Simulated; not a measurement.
Computed order of ionisation of actinium. At each step one electron was removed from each of the four highest sub-shells of the ion before, moves of one valence electron (up to charge 6) and the configuration listed by NIST were tried, and the lowest configuration was kept. All-electron calculation, scalar-relativistic Kohn-Sham, BLYP, spin-polarised, spherical densities, finite nucleus; Fermi nuclear charge, rms radius of each element as measured or else 0.836 A^(1/3) + 0.57 fm. Program: a radial shooting solver on a logarithmic mesh with Libxc functionals. Open shells are filled with parallel spins first.

[
 {"species": "Ac", "lowest configuration found": "[Rn] 6d1 7s2", "NIST configuration": "same", "margin to the next tried (eV)": "1.188", "IE (eV)": "5.033", "NIST IE (eV)": "5.380", "kind": "exp."},
 {"species": "Ac+", "lowest configuration found": "[Rn] 7s2", "NIST configuration": "same", "margin to the next tried (eV)": "0.827", "IE (eV)": "11.756", "NIST IE (eV)": "11.75", "kind": "semi-emp."},
 {"species": "Ac2+", "lowest configuration found": "[Rn] 7s1", "NIST configuration": "same", "margin to the next tried (eV)": "0.596", "IE (eV)": "17.751", "NIST IE (eV)": "17.44", "kind": "semi-emp."},
 {"species": "Ac3+", "lowest configuration found": "[Rn]", "NIST configuration": "same", "margin to the next tried (eV)": "20.829", "IE (eV)": "46.407", "NIST IE (eV)": "45", "kind": "semi-emp."},
 {"species": "Ac4+", "lowest configuration found": "[Hg] 6p5", "NIST configuration": "same", "margin to the next tried (eV)": "21.765", "IE (eV)": "57.455", "NIST IE (eV)": "55", "kind": "theory"},
 {"species": "Ac5+", "lowest configuration found": "[Hg] 6p4", "NIST configuration": "same", "margin to the next tried (eV)": "22.606", "IE (eV)": "68.854", "NIST IE (eV)": "67", "kind": "theory"},
 {"species": "Ac6+", "lowest configuration found": "[Hg] 6p3", "NIST configuration": "same", "margin to the next tried (eV)": "23.458", "IE (eV)": "83.404", "NIST IE (eV)": "79", "kind": "theory"},
 {"species": "Ac7+", "lowest configuration found": "[Hg] 6p2", "NIST configuration": "same", "margin to the next tried (eV)": "21.536", "IE (eV)": "95.829", "NIST IE (eV)": "99", "kind": "theory"},
 {"species": "Ac8+", "lowest configuration found": "[Hg] 6p1", "NIST configuration": "same", "margin to the next tried (eV)": "23.042", "IE (eV)": "108.43", "NIST IE (eV)": "114", "kind": "theory"},
 {"species": "Ac9+", "lowest configuration found": "[Hg]", "NIST configuration": "same", "margin to the next tried (eV)": "24.757", "IE (eV)": "147.90", "NIST IE (eV)": "144", "kind": "theory"},
 {"species": "Ac10+", "lowest configuration found": "[Xe] 4f14 5d10 6s1", "NIST configuration": "same", "margin to the next tried (eV)": "51.654", "IE (eV)": "164.17", "NIST IE (eV)": "161", "kind": "theory"},
 {"species": "Ac11+", "lowest configuration found": "[Xe] 4f14 5d10", "NIST configuration": "same", "margin to the next tried (eV)": "53.151", "IE (eV)": "236.00", "NIST IE (eV)": "233", "kind": "theory"},
 {"species": "Ac12+", "lowest configuration found": "[Xe] 4f14 5d9", "NIST configuration": "same", "margin to the next tried (eV)": "98.531", "IE (eV)": "259.20", "NIST IE (eV)": "255", "kind": "theory"},
 {"species": "Ac13+", "lowest configuration found": "[Xe] 4f14 5d8", "NIST configuration": "same", "margin to the next tried (eV)": "99.827", "IE (eV)": "282.82", "NIST IE (eV)": "279", "kind": "theory"}
]

Reference values: NIST Atomic Spectra Database (exp. = measured, semi-emp. = semi-empirical, theory = theoretical value adopted there). Open shells are spherical and high-spin; term and fine-structure splittings are not resolved. Spin-orbit splitting is averaged out at the scalar-relativistic level. Tried without a valid solution: [Rn] 5f1 6d1 7s1; [Rn] 5f1 7s2.

Beside tabulated values, note that scalar-relativistic runs lack spin-orbit coupling.

Run times: 15 timed runs behind this needed 0.32 to 4.1 s of wall time each (median 0.37 s), on one thread (processor not recorded).
